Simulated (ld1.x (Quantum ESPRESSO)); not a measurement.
# francium (Fr), RRKJ: configuration errors across variants

* Element: Fr
* Generator: ld1.x (Quantum ESPRESSO) 7.5
* Type: norm-conserving RRKJ (Kleinman–Bylander form)
* Functional: LDA (PZ)
* Relativity: scalar-relativistic
* Frozen core: [Xe] 4f14 5d10
* Valence charge: 9
* Reference configuration: 6s2 6p6 6d0 7s0 7p0 (charge +1)
* Partial waves: 6s (bound): rc 2.80 bohr; 6p (bound): rc 3.25 bohr; 6d (bound, empty): rc 3.60 bohr
* Local potential: the d channel
* Core correction: none
* rho0: 0.001

All-electron excitation energies from the reference (eV): (1) 6s2 6p6 6d0 7s1 7p0 -4.193; (2) 6s2 6p6 6d0 7s0.5 7p0 -2.566; (3) 6s2 6p6 6d0 7s0 7p1 -2.462; (4) 6s2 6p5 6d0 7s1 7p0 12.255; (5) 6s2 6p6 6d0.5 7s0.5 7p0 -3.192; (6) 6s1 6p6 6d0 7s1 7p0 29.393; (7) 6s2 6p6 6d1 7s0 7p0 -2.201; (8) 6s2 6p6 6d0 7s1 7p0 spin -4.298; (9) 6s2 6p6 6d0 7s0.5 7p0 spin -2.600.

Spin tests fill each open shell by Hund’s rule, majority spin first.

Tests that are not counted but printed errors over 1 eV. “all radii scaled by about 1.08 (s 3.04, p 3.52, d 3.90 bohr)”: all (the test run did not reproduce the reference configuration, from which every error is measured). “all radii scaled by about 1.18 (s 3.30, p 3.84, d 4.24 bohr)”: all (the test run did not reproduce the reference configuration, from which every error is measured). “all radii scaled by about 1.24 (s 3.48, p 4.04, d 4.46 bohr)”: all (the test run did not reproduce the reference configuration, from which every error is measured). “all radii scaled by about 1.40 (s 3.92, p 4.54, d 5.04 bohr)”: all (the test run did not reproduce the reference configuration, from which every error is measured).

Errors AE − PS in meV (a dash: test not solved or not reliable):

```csv
change,(1),(2),(3),(4),(5),(6),(7),(8),(9),bound ghosts
base,+161,+109,+12,+445,+85,+596,+0.2,+161,+108,none
"all radii scaled by about 0.88 (s 2.46, p 2.86, d 3.18 bohr)",+109,+74,+5.2,+310,+57,+400,+0.3,+109,+73,none
"all radii scaled by about 0.96 (s 2.68, p 3.10, d 3.44 bohr)",+144,+97,+9.0,+399,+76,+523,+0.2,+144,+97,none
"all radii scaled by about 1.08 (s 3.04, p 3.52, d 3.90 bohr)",–,–,–,–,–,–,–,–,–,none
"all radii scaled by about 1.18 (s 3.30, p 3.84, d 4.24 bohr)",–,–,–,–,–,–,–,–,–,none
"all radii scaled by about 1.24 (s 3.48, p 4.04, d 4.46 bohr)",–,–,–,–,–,–,–,–,–,none
"all radii scaled by about 1.40 (s 3.92, p 4.54, d 5.04 bohr)",–,–,–,–,–,–,–,–,–,none
```

Q: Give the same row for: all radii scaled by about 0.76 (s 2.14, p 2.48, d 2.74 bohr).

A: +125, +85, +2.1, +385, +65, +491, +0.4, +125, +85; bound ghosts: none.

Cost: 8 timed runs behind this took 3 to 9.4 s of wall time each (median 4.9 s), on one thread (processor not recorded).
